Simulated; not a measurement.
The gradient vanishes at this geometry of C2H7FSi (point group Cs).

```xyz
11

C     -1.5145    -0.4172     0.1645
Si    -0.0537     0.6722    -0.2017
C      1.5632    -0.2256    -0.0156
F     -0.0698     1.9058     0.8347
H     -1.4513    -0.8348     1.1713
H     -1.5582    -1.2483    -0.5434
H     -2.4497     0.1399     0.0859
H     -0.1692     1.2565    -1.5558
H      1.6690    -0.6418     0.9881
H      2.4069     0.4425    -0.1971
H      1.6272    -1.0492    -0.7308
```
Charge 0, spin multiplicity 1.

Q: Minimum or saddle, according to frozen-core MP2/def2-TZVP, restricted?

A: Minimum. Harmonic wavenumbers (cm⁻¹): 147, 168, 200, 249, 277, 621 (the lowest ones).
